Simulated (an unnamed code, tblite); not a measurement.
Cost and result up the ladder for `CN(C)C#CC#CC#CC#CC#CC#CC#CC#N` (25 atoms). Total charge 0; singlet. Geometry: PBE-D4/def2-SVP.

```xyz
25

C     3.238   -0.808   -6.849
N     3.824   -0.792   -5.509
C     5.277   -0.924   -5.417
C     3.079   -0.646   -4.436
C     2.368   -0.508   -3.414
C     1.612   -0.356   -2.324
C     0.897   -0.212   -1.294
C     0.145   -0.059   -0.211
C    -0.571    0.089    0.821
C    -1.322    0.245    1.902
C    -2.038    0.396    2.934
C    -2.788    0.556    4.016
C    -3.503    0.710    5.046
C    -4.255    0.873    6.130
C    -4.968    1.028    7.157
C    -5.723    1.193    8.246
C    -6.431    1.347    9.266
C    -7.199    1.516   10.374
N    -7.869    1.664   11.340
H     3.635    0.034   -7.456
H     2.140   -0.711   -6.774
H     3.483   -1.761   -7.366
H     5.608   -1.881   -5.874
H     5.777   -0.088   -5.952
H     5.584   -0.907   -4.356
```

The unnamed code on 8 threads of Arm Neoverse V1 on a shared host; xTB runs through tblite. Times are rough, summed over both states, and most runs start from the orbitals of an earlier one. No level here is sound enough to serve as a yardstick. The other state is a doublet.

The xTB rows come from tblite. HSE06 is defined as in plane-wave codes, on full-range PBE exchange. Single mean-field runs in def2-TZVP are fitted with def2-universal-jkfit.

Raw xTB energies of ions are shifted by several eV.

| level | functions | wall time | vertical IE (eV) | remarks |
| --- | --- | --- | --- | --- |
| GFN2-xTB | 82 | – | 11.31 | – |
| GFN1-xTB | 88 | – | 12.10 | – |
| PBE-D4/def2-TZVP (with forces) | 625 | 24 s | 6.87 | – |
| PBE0-D4/def2-TZVP | 625 | 89 s | 7.02 | spin-contaminated (⟨S²⟩ 1.00) (+1 doublet) |
| HSE06-D4/def2-TZVP | 625 | 2 min | 7.02 | spin-contaminated (⟨S²⟩ 0.91) (+1 doublet) |
